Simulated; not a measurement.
Species: Tl. Configuration: [Hg] 6p1 (the NIST ground configuration). Calculated with a radial shooting solver on a logarithmic mesh with Libxc functionals: scalar-relativistic Kohn-Sham, BLYP, spin-polarised, spherical densities, finite nucleus; open shells are filled with parallel spins first (spin-orbit coupling, left out, can overturn this in heavy ions); Fermi nuclear charge, rms radius 5.4759 fm.

Radial electron density D(r) = 4 pi r^2 rho(r):

| r (bohr) | D(r) (e/bohr) | spin D(r) |
|---|---|---|
| 0.003552 | 59.47 | -0.0000495 |
| 0.004168 | 69.59 | -0.0000440 |
| 0.004892 | 80.04 | -0.0000275 |
| 0.00574 | 90.25 | 0.00000693 |
| 0.006683 | 99.04 | 0.0000657 |
| 0.007842 | 106.5 | 0.000169 |
| 0.009203 | 111.4 | 0.000332 |
| 0.0108 | 113.0 | 0.000580 |
| 0.01267 | 111.4 | 0.000937 |
| 0.01487 | 107.4 | 0.00143 |
| 0.01731 | 103.0 | 0.00202 |
| 0.02032 | 100.1 | 0.00275 |
| 0.02384 | 101.8 | 0.00351 |
| 0.02798 | 109.8 | 0.00415 |
| 0.03284 | 123.4 | 0.00441 |
| 0.03823 | 138.2 | 0.00406 |
| 0.04486 | 150.2 | 0.00289 |
| 0.05264 | 152.7 | 0.000996 |
| 0.06178 | 144.3 | -0.00102 |
| 0.0725 | 130.2 | -0.00211 |
| 0.08508 | 120.2 | -0.00120 |
| 0.09904 | 121.8 | 0.00164 |
| 0.1162 | 133.5 | 0.00522 |
| 0.1364 | 142.9 | 0.00670 |
| 0.1601 | 136.1 | 0.00444 |
| 0.1878 | 112.7 | 0.000471 |
| 0.2204 | 88.24 | -0.000221 |
| 0.2566 | 79.68 | 0.00450 |
| 0.3011 | 86.95 | 0.0107 |
| 0.3534 | 94.86 | 0.0102 |
| 0.4147 | 88.10 | 0.00248 |
| 0.4866 | 67.50 | -0.00119 |
| 0.5665 | 46.47 | 0.00890 |
| 0.6648 | 32.20 | 0.0281 |
| 0.7802 | 26.16 | 0.0354 |
| 0.9156 | 23.10 | 0.0171 |
| 1.074 | 19.23 | -0.0131 |
| 1.261 | 14.34 | -0.0215 |
| 1.468 | 9.961 | 0.0137 |
| 1.723 | 6.462 | 0.0943 |
| 2.021 | 4.114 | 0.193 |
| 2.372 | 2.589 | 0.275 |
| 2.784 | 1.592 | 0.313 |
| 3.267 | 0.9441 | 0.302 |
| 3.803 | 0.5521 | 0.255 |
| 4.463 | 0.2999 | 0.187 |
| 5.237 | 0.1541 | 0.118 |
| 6.146 | 0.07345 | 0.0645 |
| 7.212 | 0.03152 | 0.0298 |
| 8.464 | 0.01171 | 0.0115 |
| 9.853 | 0.003855 | 0.00383 |
| 11.56 | 0.0009600 | 0.000958 |
| 13.57 | 0.0001830 | 0.000183 |

D(r) has 4 maxima, at r = 0.0108, 0.0506, 0.140, 0.359 bohr, and minima at 0.0210, 0.0900, 0.255 bohr, inside which lie 1.88, 11.00, 29.96 electrons.

The run behind this needed 0.3 s (wall time) on one thread (processor not recorded).
